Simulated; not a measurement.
The numbers below are computed, except where a source is named.
All-electron atom: Sg II in [Rn] 5f14 6d3 7s2. Code: a radial shooting solver on a logarithmic mesh with Libxc functionals. Model: Dirac Kohn-Sham, LDA (Slater exchange, Perdew-Wang correlation), spin-unpolarised, spherical densities, finite nucleus; open shells fill j = l - 1/2 first; Fermi nuclear charge, rms radius 5.97 fm (estimated from 0.836 A^(1/3) + 0.57 fm).

X-ray form factor f0, the Fourier transform of the density (f0(0) = 105):

sin(theta)/lambda (1/angstrom)  f0 (electrons)
0.05                                   103.725
0.1                                    100.346
0.15                                    95.803
0.2                                     90.875
0.25                                    85.964
0.3                                     81.219
0.4                                     72.457
0.5                                     64.871
0.6                                     58.507
0.8                                     48.810
1                                       41.893
1.25                                    35.521
1.5                                     30.520
2                                       22.691

Timing: the calculation behind this took 0.16 s on one thread (processor not recorded).
